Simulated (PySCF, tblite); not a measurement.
Isomers of C3H10FSi2 (doublet state). All values are computed: GFN2-xTB (tblite) harmonic vibrations without scaling, gas phase. The method is semi-empirical: single wavenumbers can be off by several per cent or more. Modes of hydrogen on silicon can be 10 to 20 % off. One conformer each. Open shells enter through the occupations alone, without spin polarisation, and single modes of such species can be off by tens of per cent.

Electronic energies: B3LYP/pcH-1 single points on the GFN2-xTB geometries (PySCF, gas phase).

```csv
SMILES,"electronic energy, lowest = 0 (kcal/mol)"
C[SiH2]C[C@H](F)[SiH2],0.8
FC[C@@H]([SiH2])C[SiH3],10.8
F[CH][C@H]([SiH3])C[SiH3],18.0
C[SiH2]C[C](F)[SiH3],0.0
FC[C@H]([SiH3])C[SiH2],11.1
C[SiH]C[C@@H](F)[SiH3],1.5
FC[C@H]([SiH3])[CH][SiH3],14.8
FC[C]([SiH3])C[SiH3],10.6
```

Problem. How do GFN2-xTB zero-point energies change the relative energies?

Solution. 
```csv
SMILES,ZPE (kcal/mol),of it from modes above 1550 cm⁻¹,electronic (kcal/mol),"with ZPE, lowest = 0 (kcal/mol)",lowest mode (cm⁻¹),rings
C[SiH2]C[C](F)[SiH3],69.3,37.5,0.0,0.0,38,0
C[SiH2]C[C@H](F)[SiH2],71.9,38.7,0.8,3.4,23,0
C[SiH]C[C@@H](F)[SiH3],72.0,38.7,1.5,4.2,29,0
FC[C]([SiH3])C[SiH3],68.4,36.0,10.6,9.6,32,0
FC[C@@H]([SiH2])C[SiH3],71.2,37.1,10.8,12.7,53,0
FC[C@H]([SiH3])C[SiH2],71.3,37.1,11.1,13.1,73,0
FC[C@H]([SiH3])[CH][SiH3],68.4,36.2,14.8,13.8,74,0
F[CH][C@H]([SiH3])C[SiH3],67.9,36.5,18.0,16.6,35,0
```

The zero-point energies span 4.1 kcal/mol, from `F[CH][C@H]([SiH3])C[SiH3]` to `C[SiH]C[C@@H](F)[SiH3]`. The order is unchanged.

Problem. And how do the electronic energies of GFN2-xTB itself compare?

Solution. `C[SiH2]C[C](F)[SiH3]` 4.1; `C[SiH2]C[C@H](F)[SiH2]` 6.8; `C[SiH]C[C@@H](F)[SiH3]` 6.1; `FC[C]([SiH3])C[SiH3]` 0.0; `FC[C@@H]([SiH2])C[SiH3]` 2.3; `FC[C@H]([SiH3])C[SiH2]` 0.9; `FC[C@H]([SiH3])[CH][SiH3]` 3.8; `F[CH][C@H]([SiH3])C[SiH3]` 9.5 kcal/mol, lowest = 0. Against the energies above, taken from the same isomer `C[SiH2]C[C](F)[SiH3]`, the largest difference is 15.1 kcal/mol.

Problem. What do entropy and thermal enthalpy add at 298.15 K and 1 bar (rigid rotor, harmonic oscillator, one conformer each)?

Solution. 
```
                   SMILES  point group  symmetry number  S (cal/(mol K))  H − H(0) (kcal/mol)  ZPE + H − H(0) − TS (kcal/mol)
     C[SiH2]C[C](F)[SiH3]           C1                1            102.9                 7.24                            45.9
   C[SiH]C[C@@H](F)[SiH3]           C1                1            101.5                 7.02                            48.8
     FC[C]([SiH3])C[SiH3]           C1                1            101.4                 6.98                            45.1
  FC[C@@H]([SiH2])C[SiH3]           C1                1             98.6                 6.74                            48.5
   FC[C@H]([SiH3])C[SiH2]           C1                1             96.1                 6.58                            49.3
FC[C@H]([SiH3])[CH][SiH3]           C1                1             98.4                 6.88                            45.9
F[CH][C@H]([SiH3])C[SiH3]           C1                1            100.8                 7.09                            44.9
```

S holds R ln(2S + 1) for the spin.

Not tabulated: `C[SiH2]C[C@H](F)[SiH2]` (lowest mode only 23 cm⁻¹).

Wall times with 16 atoms in the input: PySCF (8 runs), 54 to 85 s each. They ran on one thread of various AMD EPYC and Arm Neoverse processors. Each time covers all that its run computed. The hosts were shared with other jobs, which can slow a run.
